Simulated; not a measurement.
Isolated molecules relaxed with PBE0-D4/def2-TZVP; ΔE leaves out vibrations. CCSD(T)/CBS adds triple-zeta CCSD(T) − MP2 to the extrapolated MP2 energy (def2 sets, frozen cores). Functionals use def2-TZVPP. HSE06 is defined as in plane-wave codes. For Ge outer-core shells are correlated without core-valence functions, which leaves a few kJ/mol of doubt a bond. Scalar relativity is left out up to krypton. One conformer a species, not always the lowest.

Consider the cleavage of the Si–Ge bond: `C[CH2][GeH]([SiH3])[Cl]` + `[OH][Zn][O][SiH3]` → `[SiH3][O][Zn][O][SiH3]` + `C[CH2][GeH2][Cl]`.

(1) Is it downhill or uphill in electronic energy at CCSD(T)/CBS, and by how much? (An estimate is asked.)

(2) What do these levels give: HSE06-D4, revPBE, r2SCANh, CCSD/def2-SVP, CCSD/def2-TZVPP, MP2/def2-QZVPP? (Estimate.)

Largest T1 diagnostic among the species: 0.016.

Answers

(1) Computed: Downhill: ΔE = -87.6 kJ/mol.

(2) Computed: HSE06-D4 -72.2, revPBE -65.0, r2SCANh -85.2, CCSD/def2-SVP -106.5, CCSD/def2-TZVPP -94.2, MP2/def2-QZVPP -92.0 kJ/mol.

From PBE to PBE0 (25 % exact exchange), in def2-TZVPP and without D4, ΔE moves by −11.6 kJ/mol. At CCSD(T), def2-SVP lies −16.1 kJ/mol from the extrapolated value and def2-TZVPP −1.8 kJ/mol.

Wall-clock times of runs on species here: PBE0-D4/def2-TZVP vibrational analysis (3 runs), 68 s to 2.7 min each. They ran on 2 to 4 threads of AMD EPYC 7R13 or Arm Neoverse V2 (where recorded), plus one NVIDIA H100 GPU for one of the runs. Some shared hosts and GPUs; development build.
